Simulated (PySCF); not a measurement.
Electronic absorption of trans-Si(py)2Cl4

Compound: trans-Si(py)2Cl4, C10H10Cl4N2Si.
Geometry (PBE0-D3(BJ)/def2-SVP, Å), atoms numbered from 1 in this order:
```
atom  x, y, z in Å
Si1   -0.0049   -0.0017    0.0006
N2    -0.0121   -0.0029    2.0060
C3     0.8432    0.7760    2.6808
C4     0.8669    0.8013    4.0674
C5    -0.0230   -0.0045    4.7718
C6    -0.9073   -0.8095    4.0595
C7    -0.8728   -0.7825    2.6731
H8     1.5142    1.3834    2.0725
H9     1.5796    1.4495    4.5788
H10   -0.0274   -0.0051    5.8644
H11   -1.6238   -1.4585    4.5645
H12   -1.5390   -1.3891    2.0588
N13    0.0017   -0.0008   -2.0047
C14   -0.7704    0.8627   -2.6772
C15   -0.7919    0.8928   -4.0637
C16    0.0105    0.0016   -4.7703
C17    0.8083   -0.8909   -4.0602
C18    0.7780   -0.8630   -2.6737
H19   -1.3756    1.5339   -2.0671
H20   -1.4351    1.6114   -4.5734
H21    0.0140    0.0025   -5.8629
H22    1.4545   -1.6088   -4.5669
H23    1.3793   -1.5355   -2.0611
Cl24   2.1788   -0.1021    0.0059
Cl25  -2.1884    0.0980   -0.0094
Cl26   0.0949    2.1826    0.0053
Cl27  -0.1048   -2.1866    0.0014
```

The calculation used PySCF 2.14.0, density-fitted response routines, TDDFT wB97X-D/def2-SVPD, vertical, gas phase, core orbitals frozen in the response.

| state | E (eV) | E (kJ/mol) | λ (nm) | f | symmetry | main configurations (H = HOMO, L = LUMO) |
| --- | --- | --- | --- | --- | --- | --- |
| S1 | 5.12 | 494 | 242.3 | 0.0027 | E | H→L/L+1 (≥97%) |
| S2 | 5.12 | 494 | 242.2 | 0.0027 | E | H→L/L+1 (≥97%) |
| S3 | 5.26 | 508 | 235.7 | 0.034 | E | H-1→L/L+1 (≥52%), H-7→L/L+1 (≥23%) |
| S4 | 5.26 | 508 | 235.7 | 0.035 | E | H-1→L/L+1 (≥52%), H-7→L/L+1 (≥23%) |
| S5 | 5.88 | 567 | 210.9 | 0.0001 | – | H→L+2 (38%), H-3/H-2→L/L+1 (≥32%) |
| S6 | 5.89 | 568 | 210.7 | 0.0000 | – | H-3/H-2→L/L+1 (≥53%), H→L+4 (34%) |
| S7 | 5.93 | 572 | 209.0 | 0.0000 | – | H-3/H-2→L/L+1 (≥76%), H→L+3 (8%) |
| S8 | 5.94 | 573 | 208.8 | 0.0000 | – | H-3/H-2→L/L+1 (≥78%) |
| S9 | 5.98 | 577 | 207.4 | 0.015 | B2 | H-5→L/L+1 (≥27%), H-4→L/L+1 (≥26%), H-1→L+2 (11%) |

Triplets, Tamm–Dancoff:

```
state  E (eV)  λ (nm)              main configurations (H = HOMO, L = LUMO)
   T1    4.19   295.9  H-7→L/L+1 (≥33%), H-1→L/L+1 (≥32%), H-9→L/L+1 (≥16%)
   T2    4.19   295.8  H-7→L/L+1 (≥33%), H-1→L/L+1 (≥32%), H-9→L/L+1 (≥16%)
   T3    4.36   284.1           H-1→L+2 (17%), H-7→L+3 (17%), H-9→L+2 (10%)
   T4    4.37   283.6       H-7→L+2 (18%), H-1→L+3 (15%), H-12→L/L+1 (≥11%)
```

The lowest singlet level (S1/S2) comes at 242 nm (494 kJ/mol) in the ultraviolet; it is weak. The most intense listed level is S3/S4 at 5.26 eV (236 nm, f = 0.069 summed), 0.14 eV above S1. S1/S2, S3/S4, S5/S6 and S7/S8 lie within about 0.01 eV of each other in each set; the point group D2d has degenerate representations, and within a degenerate level the listed configurations can mix freely. Löwdin shares by element: HOMO chlorine 99%; LUMO (one of a set within 0.03 eV) carbon 46% or more, nitrogen 19% or more (atoms not listed hold the other 34%). Weighted by f, the mean energy of these states is 5.37 eV. The oscillator strengths of these states sum to 0.090; summed over the whole spectrum of an exact calculation they would give the number of electrons, 166 (Thomas–Reiche–Kuhn). The listed states span 0.86 eV, and the widest gap between neighbours is 0.62 eV (S4 to S5). Symmetry labels in D2d follow from the direction of the transition dipole and are given only for states with f of 0.002 or more. Orbitals of the list HOMO-3 to LUMO+2 that lie within 0.01 eV of each other are written together with a slash and their weights summed (≥ marks a lower bound); for degenerate orbitals outside that list single weights are arbitrary. Singlets were solved by full linear response, triplets in the Tamm–Dancoff approximation. The highest level found (5.99 eV, f 0.0000 so far) is left out, since the window may have cut off a degenerate partner.

One conformer stands for the species.

Run time: the TDDFT wB97X-D/def2-SVPD run behind this (27 atoms in its input) took 3.7 min of wall time on 2 threads of Intel Xeon 6975P-C, with a peak memory of 4.2 GiB. The host was shared with other jobs, which can slow a run.
